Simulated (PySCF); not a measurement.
# Finite-field polarisability of Sb⁺ (antimony, charge +1)

[Kr] 4d10 5s2 5p2, high-spin 3P determinant. Calculation: PySCF 2.14, in aug-cc-pVDZ-PP with ECP28MDF (5s4p3d, 32 functions); scalar relativity through the core potential. Frozen: 4s2 4p6 4d10. Energy changes in a uniform field (μhartree):

```tsv
axis	F (au)	HF	MP2	CCSD	CCSD(T)
x	0.0029	-102.770	-100.189	-98.847	-98.917
x	0.0058	-411.102	-400.777	-395.416	-395.692
y	0.0027	-97.138	-95.371	-94.334	-94.401
y	0.0054	-388.679	-381.616	-377.472	-377.740
```

By symmetry the remaining axis equals y.

(1) Derive α along x at CCSD(T) from the two fields.

(2) And the mean polarisability at each level?

A double-zeta set is small for polarisabilities.

Answers

(1) With ΔE = −αF²/2 − γF⁴/24, α = −(16 ΔE(F) − ΔE(2F))/(6F²) = 23.52 bohr³.

(2) The components xx, yy, zz at CCSD(T) are 23.52, 25.90, 25.90, the third axis being equal by symmetry to one of the two computed. Means: HF 25.91, MP2 25.38, CCSD 25.09, CCSD(T) 25.10 bohr³.
